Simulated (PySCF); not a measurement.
Screening by computed properties: pick the candidate that meets the target.

Each SMILES stands for a single optimised conformer of the isolated species, non-relativistic unless stated. Electronic properties by PySCF.

Dipoles, sizes and rotational constants follow the conformer. The torsions of the flexible species, by atom-mapped SMILES:
- `[CH3:1][CH2:2][CH2:3][C:4]1=[CH:5][SiH2:6][C@H:7]1[Cl:8]`: C1–C2–C3–C4 -64°, C2–C3–C4–C5 118°
- `[CH2:1]=[CH:2][C@@:3]1([F:4])[O:5][C@@H:6]1[CH2:7][F:8]`: C1–C2–C3–F4 8°, O5–C6–C7–F8 180°
- `[CH3:1][CH2:2][CH2:3][CH2:4][CH2:5][CH3:6]`: C1–C2–C3–C4 180°, C2–C3–C4–C5 180°, C3–C4–C5–C6 180°
- `[CH3:1][O:2][c:3]1[cH:4][cH:5][c:6]([CH:7]2[CH2:8][CH2:9]2)[o:10]1`: C1–O2–C3–C4 -2°, C5–C6–C7–C8 37°
- `[CH2:1]=[C:2]([CH3:3])[P@@H:4](=[S:5])[c:6]1[cH:7][cH:8][cH:9][s:10]1`: C1–C2–P4–S5 -13°, C2–P4–C6–C7 -111°
- `[CH3:1][S:2]/[CH:3]=[C:4](\[CH3:5])[CH2:6][SiH2:7][PH2:8]`: C1–S2–C3–C4 -160°, C3–C4–C6–Si7 -89°, C4–C6–Si7–P8 44°, H–P8–Si7–C6 -86°, H–P8–Si7–C6 -179°
- `[NH2:1][CH2:2][c:3]1[cH:4][cH:5][c:6]([F:7])[s:8]1`: N1–C2–C3–C4 94°, H–N1–C2–C3 61°, H–N1–C2–C3 -58°

The conformers of `C[SiH2]P1CCSCC1` and `CC(=O)[C@@H]1C=CC(=O)CC1` aren't listed.

(1) Wanted: HOMO–LUMO gap between 6.5 eV and 7.3 eV (PBE0/pcSseg-1) and HOMO energy above -7.4 eV (PBE0/pcSseg-1), at GFN2-xTB geometries. Which candidate meets both?
A. `C=C[C@@]1(F)O[C@@H]1CF`
B. `COC1=CC=C(C2CC2)O1`
C. `C[SiH2]P1CCSCC1`
D. `CCCCCC`
E. `[C@@H]1(Cl)[SiH2]C=C1CCC`
F. `CC(=O)[C@@H]1C=CC(=O)CC1`
G. `C=C(C)[P@@H](=S)C1=CC=CS1`

(2) Wanted: smallest rotational constant between 1 GHz and 1.14 GHz (GFN2-xTB) and dipole moment below 1.25 D (PBE0/pcSseg-1), at GFN2-xTB geometries. Which candidate meets both?
A. `NCc1ccc(F)s1`
B. `C(/C[SiH2]P)(C)=C\SC`
C. `CCCC1=C[SiH2][C@H]1Cl`
D. `C=C[C@@]1(F)O[C@@H]1CF`
E. `CCCCCC`

Answers

(1) C. Computed values:
```
                  species  HOMO–LUMO gap  HOMO energy
C=C(C)[P@@H](=S)C1=CC=CS1        5.28 eV     -6.66 eV
 CC(=O)[C@@H]1C=CC(=O)CC1        5.47 eV     -7.23 eV
       COC1=CC=C(C2CC2)O1        6.30 eV     -5.51 eV
          C[SiH2]P1CCSCC1        6.67 eV     -6.40 eV
 [C@@H]1(Cl)[SiH2]C=C1CCC        7.11 eV     -7.54 eV
   C=C[C@@]1(F)O[C@@H]1CF        7.43 eV     -7.94 eV
                   CCCCCC       10.19 eV     -8.62 eV
```

(2) E. Computed values:
```csv
species,smallest rotational constant,dipole moment
C(/C[SiH2]P)(C)=C\SC,0.565 GHz,0.83 D
CCCC1=C[SiH2][C@H]1Cl,0.757 GHz,2.16 D
NCc1ccc(F)s1,0.951 GHz,1.17 D
CCCCCC,1.116 GHz,0.00 D
C=C[C@@]1(F)O[C@@H]1CF,1.170 GHz,1.33 D
```

Cost: 9 timed runs behind this (PBE0/pcSseg-1 NMR shielding; inputs of 14 to 21 atoms) took 20 s to 2.5 min of wall time each (median 44 s), on one thread of Arm Neoverse V1 or Intel Xeon at 2.5 GHz (where recorded). Some hosts were shared with other jobs.
